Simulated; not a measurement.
Reactions of `[SiH3]C=C([SiH3])Cl`.

Calculated with an electronic-structure code (gas phase, PBE0-D4/def2-TZVP geometries, no zero-point term in ΔE). CCSD(T)/CBS adds triple-zeta CCSD(T) − MP2 to the extrapolated MP2 energy (def2 sets, frozen cores). This one scheme is used for every species. Double bonds are as drawn, so ΔE can hold a change between cis and trans. DFT in def2-TZVPP. def2 core potentials past Kr. For Sn outer-core shells are correlated without core-valence functions, which leaves a few kJ/mol of doubt a bond. One conformer a species, not always the lowest.

```csv
reaction,CCSD(T)/CBS(def2) (eV)
`[SiH3]/C=C(\[SiH3])Cl` + H–F → `F/C(Cl)=C\[SiH3]` + SiH₄,0.79
`[SiH3]/C=C(\[SiH3])Cl` + `[NH2][SnH3]` → `[SiH3][NH][SnH3]` + `[SiH3]/C=C/Cl`,-0.67
`[SiH3]/C=C(\[SiH3])Cl` + H₂ → `[SiH3]/C=C/Cl` + SiH₄,?
`[SiH3]/C=C(\[SiH3])Cl` + `ClC1C=C1` → `[SiH3]C1(Cl)C=C1` + `[SiH3]/C=C/Cl`,?
`[SiH3]/C=C(\[SiH3])Cl` + H₂ → `[SiH3]/C=C/[SiH3]` + HCl,-0.77
`[SiH3]/C=C(\[SiH3])Cl` + H₂O → `O/C([SiH3])=C/[SiH3]` + HCl,?
`[SiH3]/C=C(\[SiH3])Cl` + `N=CCF` → `FC/C=N\[SiH3]` + `[SiH3]/C=C/Cl`,-0.31
`[SiH3]/C=C(\[SiH3])Cl` + `CC(F)S` → `CC(F)S[SiH3]` + `[SiH3]/C=C/Cl`,-0.59
`[SiH3]/C=C(\[SiH3])Cl` → `[SiH3]/C=C\[SiH2]Cl`,-1.50
`[SiH3]/C=C(\[SiH3])Cl` → `[SiH3]C1(Cl)C[SiH2]1`,0.37
```

(1) Fill in the missing values. (Best estimate.)

Largest T1 diagnostic: 0.013, for `O/C([SiH3])=C/[SiH3]`.

Results:

(1) Computed: `[SiH3]/C=C(\[SiH3])Cl` + H₂ → `[SiH3]/C=C/Cl` + SiH₄: -0.27 eV; `[SiH3]/C=C(\[SiH3])Cl` + `ClC1C=C1` → `[SiH3]C1(Cl)C=C1` + `[SiH3]/C=C/Cl`: -0.03 eV; `[SiH3]/C=C(\[SiH3])Cl` + H₂O → `O/C([SiH3])=C/[SiH3]` + HCl: +0.12 eV.

Wall-clock times of runs on species here (2 to 13 atoms): PBE0-D4/def2-TZVPP single point (20 runs), 0.05 to 7 s each on 2 to 4 threads; CCSD(T)/def2-TZVPP single point (20 runs), 0.1 s to 4.6 min each on 2 to 4 threads, plus one NVIDIA H100 GPU for one of the runs. They ran on various AMD EPYC, Arm Neoverse and Intel Xeon processors (where recorded). Some hosts and some GPUs were shared with other jobs. The program was a development build.
